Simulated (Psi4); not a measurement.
mesitylene (C9H12), singlet, at a GFN2-xTB geometry. Base run: CAM-B3LYP/6-31G (Psi4 1.11).

The Psi4 input:
```
memory 2 GB

molecule mol {
0 1
  C    -2.439771   -1.555189   -0.098722
  C    -1.177081   -0.748580   -0.034602
  C    -1.220282    0.637063   -0.092220
  C    -0.057334    1.393426   -0.055782
  C    -0.121339    2.891327   -0.092035
  C     1.163357    0.740886    0.041100
  C     1.234089   -0.643767    0.100287
  C     2.561394   -1.337193    0.181112
  C     0.056652   -1.376848    0.060699
  H    -2.335947   -2.483557    0.458506
  H    -3.280285   -0.993932    0.303091
  H    -2.667527   -1.808292   -1.134967
  H    -2.176590    1.136532   -0.165310
  H    -0.214666    3.284481    0.921099
  H    -0.982495    3.229456   -0.664086
  H     0.781409    3.308154   -0.532772
  H     2.075194    1.321311    0.072557
  H     3.297086   -0.711069    0.680820
  H     2.475296   -2.278927    0.718532
  H     2.929432   -1.554536   -0.822404
  H     0.100980   -2.456366    0.105905
}

set basis 6-31g
set reference rks

energy('cam-b3lyp')
print_variables()
```

The base run was repeated with changes; each row names its change, and settings that it needs were set with it.

```
change                 basis functions      E (Eh)  dipole (D)  core-seconds (rough)
---------------------  ---------------  ----------  ----------  --------------------
base                               105  -349.89960        0.06                    10
basis = 3-21G                      105  -348.06504        0.06                    10
basis = def2-SV(P)                 150  -349.70168        0.06                    20
basis = 6-31G*                     159  -349.98215        0.05                    30
basis = def2-SVP                   186  -349.73003        0.06                    30
basis = cc-pVDZ                    186  -349.99354        0.05                    30
basis = 6-31G**                    195  -349.99919        0.05                    30
basis = 6-31+G*                    195  -349.99312        0.05                    30
basis = def2-SVPD                  276  -349.74832        0.04                    60
basis = 6-311++G**                 282  -350.07416        0.04                    70
basis = aug-cc-pVDZ                315  -350.01374        0.04                   100
basis = aug-pcseg-1                315  -349.93083        0.04                    90
basis = 6-311+G(2d,p)              315  -350.08433        0.04                    80
```

Totals compare only among sets that treat the same electrons; sets with core potentials leave the core out.
